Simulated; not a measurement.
Saddle point of CH13ClSi4, closed shell (CH₁₂Si₄ ([CH3][Si]([SiH3])([SiH3])[SiH3]) + HCl → CH₉ClSi₃ ([CH3][Si]([SiH3])([SiH3])[Cl]) + SiH₄; bonds formed: Si1–Cl7, Si2–H6; bonds broken: Si1–Si2, H6–Cl7), PBE0-D4/def2-TZVP structure:

Si1  (-0.254, -0.054, -0.266)
Si2  (1.858, -0.183, 1.359)
Si3  (-0.171, 1.873, -1.575)
Si4  (-2.208, -0.664, 0.849)
C5  (0.568, -1.529, -1.118)
H6  (0.466, 0.679, 1.112)
Cl7  (-0.769, 2.068, 1.521)
H8  (2.856, -0.029, 0.278)
H9  (1.641, -1.599, 1.729)
H10  (2.189, 0.649, 2.536)
H11  (-1.474, 2.573, -1.528)
H12  (0.951, 2.729, -1.122)
H13  (0.106, 1.461, -2.986)
H14  (-2.658, -1.982, 0.304)
H15  (-1.917, -0.845, 2.292)
H16  (-3.265, 0.342, 0.605)
H17  (0.636, -2.420, -0.493)
H18  (-0.104, -1.766, -1.953)
H19  (1.548, -1.306, -1.545)
(Å)

Energies are electronic, without zero-point energy. Barriers and step energies count from the start structure reached by relaxing down the imaginary mode; all methods use the PBE0-D4 structures, on which another method's saddle can fall below an end. Computed with an electronic-structure code (basis: def2-TZVPP, with def2-QZVPP for the basis limit); correlated methods freeze the cores. B3LYP uses VWN-RPA correlation. Extrapolation: Hartree–Fock as exp(−7.88 √X), correlation as X^−2.97.

```json
{"method": "SPW92", "barrier (kJ/mol)": "96.7", "step energy (kJ/mol)": "-65.2"}
{"method": "PBE-D4", "barrier (kJ/mol)": "?", "step energy (kJ/mol)": "-71.3"}
{"method": "BLYP-D4", "barrier (kJ/mol)": "123.1", "step energy (kJ/mol)": "-85.0"}
{"method": "r2SCAN-D4", "barrier (kJ/mol)": "?", "step energy (kJ/mol)": "-84.4"}
{"method": "B97M-V", "barrier (kJ/mol)": "146.0", "step energy (kJ/mol)": "-83.1"}
{"method": "PBE0-D4", "barrier (kJ/mol)": "132.7", "step energy (kJ/mol)": "-76.8"}
{"method": "B3LYP-D4", "barrier (kJ/mol)": "134.9", "step energy (kJ/mol)": "-88.6"}
{"method": "r2SCAN0-D4", "barrier (kJ/mol)": "135.3", "step energy (kJ/mol)": "-86.5"}
{"method": "BHLYP-D4", "barrier (kJ/mol)": "148.4", "step energy (kJ/mol)": "-95.4"}
{"method": "CAM-B3LYP-D4", "barrier (kJ/mol)": "144.3", "step energy (kJ/mol)": "-93.9"}
{"method": "wB97X-V", "barrier (kJ/mol)": "147.7", "step energy (kJ/mol)": "-89.3"}
{"method": "wB97M-V", "barrier (kJ/mol)": "135.2", "step energy (kJ/mol)": "-91.7"}
{"method": "B2PLYP", "barrier (kJ/mol)": "143.3", "step energy (kJ/mol)": "-96.7"}
{"method": "PBE-QIDH", "barrier (kJ/mol)": "141.4", "step energy (kJ/mol)": "-86.9"}
{"method": "RPA on PBE", "barrier (kJ/mol)": "154.2", "step energy (kJ/mol)": "-86.4"}
{"method": "HF", "barrier (kJ/mol)": "186.0", "step energy (kJ/mol)": "-122.6"}
{"method": "MP2", "barrier (kJ/mol)": "?", "step energy (kJ/mol)": "-90.8"}
{"method": "CCSD", "barrier (kJ/mol)": "160.4", "step energy (kJ/mol)": "-89.9"}
{"method": "CCSD(T)", "barrier (kJ/mol)": "152.1", "step energy (kJ/mol)": "-85.1"}
```

**Question.** Fill in the withheld barriers. (An estimate is asked for; the value comes from the calculation.)

**Answer.** By the calculation: PBE-D4 118.6; r2SCAN-D4 125.3; MP2 142.4 kJ/mol. Each is the energy of the saddle less that of the start structure, by the same method.

For comparison, the barrier by CCSD(T) at an estimated basis limit (MP2 extrapolated from triple and quadruple zeta, plus CCSD(T) − MP2 in triple zeta) is 139.5 kJ/mol.

No T1 diagnostic of these runs exceeds 0.014.

Labels in which every atom is bracketed show which atoms are joined, not bond orders.

For scale, one of the runs: CCSD(T)/def2-TZVPP, 423 basis functions, launched by `dft run in.yaml --threads 4 --pin off --events-out ev --progress --plain --max-ram 66560MiB --backend cuda --devices 0, --max-vram 37GiB`. Time: 22 s of wall clock on 4 CPU threads of an AMD EPYC 7R13 and a share of one NVIDIA H100; the host was shared. Peak host memory: 0.96 GiB.
